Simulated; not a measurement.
Problem. Predict a relaxed structure of trans-V(py)2Cl4 (C10H10Cl4N2V), charge 0, doublet, at PBE-D4/def2-SVP.

Solution. 
```
atom   x (Å)   y (Å)   z (Å)
  C1   2.706  -1.134   0.872
  C2   4.071  -1.173   1.176
  C3   4.832  -0.003   1.043
  C4   4.193   1.167   0.609
  C5   2.825   1.129   0.324
  C6  -2.530  -0.288  -1.702
  C7  -3.888  -0.297  -2.036
  C8  -4.833   0.004  -1.045
  C9  -4.382   0.303   0.248
 C10  -3.008   0.292   0.505
Cl11  -0.402  -1.172   1.903
Cl12   0.422   1.172  -1.897
Cl13   0.244  -1.963  -1.116
Cl14  -0.233   1.964   1.119
 N15   2.097  -0.003   0.454
 N16  -2.104   0.002  -0.454
 V17   0.005   0.000   0.002
 H18   2.064  -2.022   0.958
 H19   4.521  -2.118   1.512
 H20   5.908  -0.003   1.275
 H21   4.742   2.112   0.488
 H22   2.275   2.017  -0.018
 H23  -1.746  -0.517  -2.437
 H24  -4.190  -0.538  -3.066
 H25  -5.909   0.006  -1.278
 H26  -5.082   0.544   1.061
 H27  -2.597   0.518   1.500
```
Point group D2d (tolerance 0.1 Å). The metal has 6 neighbours: Cl 2.27 Å, Cl 2.27 Å, Cl 2.27 Å, Cl 2.27 Å, N 2.14 Å, N 2.16 Å. This is one stationary point.

The PBE-D4/def2-SVP relaxation behind this (27 atoms in its input) took 71 s on one NVIDIA H100 GPU, with 2 threads of AMD EPYC 7R13. The host and GPU were shared with other jobs. The program was a development build.
